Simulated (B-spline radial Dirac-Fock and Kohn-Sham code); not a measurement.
# Core and valence levels of No¹⁸⁺

System: the No¹⁸⁺ ion, configuration 1s2 2s2 2p6 3s2 3p6 3d10 4s2 4p6 4d10 4f14 5s2 5p6 5d10 5f4 6s2; nuclear rms radius 5.8989 fm (A = 259).

Input of the calculation (task.json; shells as n, l, electrons):

```json
{"items": [{
  "Z": 102,
  "q": 18,
  "cfg": [[1, 0, 2], [2, 0, 2], [2, 1, 6], [3, 0, 2], [3, 1, 6], [3, 2, 10], [4, 0, 2], [4, 1, 6], [4, 2, 10], [4, 3, 14], [5, 0, 2], [5, 1, 6], [5, 2, 10], [5, 3, 4], [6, 0, 2]],
  "A": 259,
  "rrms": 5.8989,
  "do": ["binding"]
}]}
```

Run with: `python xray_run.py task.json out`

These are calculated numbers from a radial B-spline solver; the model is multi-electron Dirac-Fock with separately optimised hole states, Breit and Lamb-shift corrections added in first order. Electron correlation is not included. Energies are counted from the vacuum level.

All terms are in eV, carry their sign (relaxation lowers the binding energy) and add up to the binding energy; ⟨r⟩ is the mean radius of the orbital in the initial state.

| subshell | −ε (Koopmans) | relaxation | Breit | QED | binding energy | ⟨r⟩ (bohr) |
| --- | --- | --- | --- | --- | --- | --- |
| K (1s) | 150787.4 | -107.42 | -693.45 | -372.08 | 149614.4 | 0.012 |
| L1 (2s) | 29864.7 | -60.81 | -91.36 | -66.08 | 29646.4 | 0.048 |
| L2 (2p1/2) | 28899.1 | -67.60 | -151.65 | -8.96 | 28670.9 | 0.038 |
| L3 (2p3/2) | 22407.6 | -58.97 | -73.49 | -9.41 | 22265.8 | 0.050 |
| M1 (3s) | 8167.2 | -31.72 | -19.03 | -15.41 | 8101.0 | 0.125 |
| M2 (3p1/2) | 7723.2 | -33.65 | -31.79 | -2.56 | 7655.2 | 0.117 |
| M3 (3p3/2) | 6174.2 | -29.00 | -14.46 | -2.64 | 6128.1 | 0.138 |
| M4 (3d3/2) | 5492.5 | -33.09 | -13.52 | 0.98 | 5446.9 | 0.118 |
| M5 (3d5/2) | 5201.7 | -31.65 | -9.03 | 0.30 | 5161.4 | 0.124 |
| N1 (4s) | 2535.2 | -12.28 | -4.77 | -4.25 | 2513.9 | 0.270 |
| N2 (4p1/2) | 2326.8 | -12.60 | -8.03 | -0.60 | 2305.5 | 0.266 |
| N3 (4p3/2) | 1896.5 | -10.34 | -3.16 | -0.65 | 1882.4 | 0.304 |
| N4 (4d3/2) | 1571.0 | -10.84 | -2.59 | 0.31 | 1557.9 | 0.298 |
| N5 (4d5/2) | 1495.1 | -10.22 | -1.46 | 0.14 | 1483.5 | 0.308 |
| N6 (4f5/2) | 1066.1 | -11.47 | -0.40 | 0.32 | 1054.5 | 0.290 |
| N7 (4f7/2) | 1045.0 | -11.14 | 0.11 | 0.24 | 1034.2 | 0.296 |
| O1 (5s) | 894.5 | -3.06 | -1.29 | -1.17 | 889.0 | 0.542 |
| O2 (5p1/2) | 803.4 | -2.97 | -2.08 | -0.13 | 798.2 | 0.557 |
| O3 (5p3/2) | 686.1 | -2.19 | -0.75 | -0.15 | 683.0 | 0.627 |
| O4 (5d3/2) | 547.6 | -1.96 | -0.52 | 0.10 | 545.3 | 0.665 |
| O5 (5d5/2) | 529.1 | -1.76 | -0.25 | 0.05 | 527.1 | 0.687 |
| O6,7 (5f) | 371.2 | -1.21 | 0.07 | 0.07 | 370.2 | 0.787 |
| P1 (6s) | 395.3 | -0.47 | -0.41 | -0.38 | 394.1 | 1.019 |

For the deepest level, K (1s), the Breit terms make up -0.463 % of the binding energy, QED -0.249 % and orbital relaxation -0.072 %.

Going to the tabulated ground configuration of the next ion removes an electron from O6,7 (5f), computed at 370.2 eV. NIST lists 394 ± 20 eV as the ionisation energy of this species (theoretical), +23.84 eV from the computed value. Where a p, d or f shell is open in either ion the computed value averages over both j values and all terms, while the table refers to the lowest levels; that difference holds spin-orbit splitting (largest in heavy or highly charged ions), term energies where several electrons share open shells, and correlation, and it can reach 10 % or more.
